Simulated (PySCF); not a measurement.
Match each property card to its molecule.

Structures:
1. `C=C(CO)CNC=O`
2. `C#CCCC`
3. `[SiH3]/C=C\S[SiH2]P`

Card P (geometry GFN2-xTB):
* Rotational constants A, B, C: 3.555, 0.629, 0.547 GHz
* Static isotropic polarisability (CAM-B3LYP/def2-SVPD): 129.4 au
* HOMO energy (CAM-B3LYP/def2-SVPD): -7.88 eV
* Strongest line among the 8 lowest singlet transitions (TDDFT CAM-B3LYP/def2-SVPD): S2 at 5.48 eV (226 nm, f = 0.256)
* Lowest singlet excitation (TDDFT CAM-B3LYP/def2-SVPD): 5.18 eV (239 nm, f = 0.019)

Card Q (geometry GFN2-xTB):
- Rotational constants A, B, C: 3.324, 1.306, 1.058 GHz
- Static isotropic polarisability (B3LYP/def2-SVPD): 78.4 au
- Strongest line among the 8 lowest singlet transitions (TDDFT B3LYP/def2-SVPD): S7 at 6.92 eV (179 nm, f = 0.122)
- 13C chemical shifts (computed TMS as zero) by class (GIAO PBE0/pcSseg-1): 159.5 (1 C), 155.5 (1 C), 124.0 (1 C), 74.1 (1 C), 46.3 (1 C) ppm
- Isotropic shieldings of nuclei other than C and H, by class (GIAO PBE0/pcSseg-1): 125 (1 N), -70 (1 O), 275 (1 O) ppm
- Lowest triplet excitation (Tamm–Dancoff) (TDA B3LYP/def2-SVPD): 4.48 eV

Card R (geometry GFN2-xTB):
- Rotational constants A, B, C: 23.390, 2.274, 2.156 GHz
- Static isotropic polarisability (B3LYP/def2-SVPD): 60.1 au
- Lowest singlet excitation (TDDFT B3LYP/def2-SVPD): 6.70 eV (185 nm, f = 0.000)
- HOMO energy (B3LYP/def2-SVPD): -7.45 eV
- Dipole moment (B3LYP/def2-SVPD): 0.87 D
- Lowest triplet excitation (Tamm–Dancoff) (TDA B3LYP/def2-SVPD): 5.56 eV
- 13C chemical shifts (computed TMS as zero) by class (GIAO PBE0/pcSseg-1): 89.2 (1 C), 74.2 (1 C), 28.6 (1 C), 23.6 (1 C), 17.1 (1 C) ppm

Each SMILES stands for a single optimised conformer of the isolated species, non-relativistic unless stated. Electronic properties by PySCF. NMR classes are plain means over equivalent atoms (diastereotopic ones count apart unless rotation or inversion swaps them), as if these changed places fast.

Q: Which card belongs to which structure?

A: P = 3, Q = 1, R = 2. What ties each card to its structure:
- 1 (card Q), C5H9NO2, monoisotopic mass 115.1 u, 8 heavy atoms: 5 C in 5 classes; the least shielded carbon (159.5 ppm) is an amide carbonyl carbon; an asymmetric top with C = 1.058 GHz; polarisability 78.4 au for 62 electrons.
- 2 (card R), C5H8, monoisotopic mass 68.1 u, 5 heavy atoms: 5 C in 5 classes; the least shielded carbon (89.2 ppm) is an alkyne carbon; an asymmetric top with C = 2.156 GHz, the highest such constant on the cards; polarisability 60.1 au for 38 electrons; dipole 0.87 D.
- 3 (card P), C2H9PSSi2, monoisotopic mass 152.0 u, 6 heavy atoms: an asymmetric top with C = 0.547 GHz, the lowest such constant on the cards; polarisability 129.4 au for 80 electrons.

Wall times: PBE0/pcSseg-1 NMR shielding (2 runs, 13 to 17 atoms), 12 to 25 s each; TDDFT B3LYP/def2-SVPD (2 runs, 13 to 17 atoms), 12 to 57 s each; TDDFT CAM-B3LYP/def2-SVPD (15 atoms), 2.3 min. They ran on one thread of Arm Neoverse V2 or Intel Xeon at 2.5 GHz (where recorded). This isn't a like-for-like benchmark. Some hosts were shared with other jobs, which can slow a run.
